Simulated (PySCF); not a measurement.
Li, charge -1, singlet.

PySCF was given this input:
```python
from pyscf import gto, scf, dft, solvent

mol = gto.M(
    atom='''
Li    0.00000000    0.00000000    0.00000000
''',
    basis='cc-pvdz',
    charge=-1,
    verbose=4,
)

mf = dft.RKS(mol)
mf.xc = 'm062x'
mf = mf.PCM()
mf.with_solvent.method = 'IEF-PCM'
mf.with_solvent.eps = 4.7113
mf.kernel()
```

Question: Give the HOMO energy at the level M062X/cc-pVDZ, IEF-PCM(chloroform) run with PySCF.

Answer: -2.39 eV

Question: Estimate the HOMO-LUMO gap that M062X/cc-pVDZ, IEF-PCM(chloroform) returns for this input.

Answer: 3.46 eV

Question: What is the computed number of basis functions (M062X/cc-pVDZ, IEF-PCM(chloroform))?

Answer: 14

Question: Estimate the total energy that M062X/cc-pVDZ, IEF-PCM(chloroform) returns for this input.

Answer: -7.5440 Eh
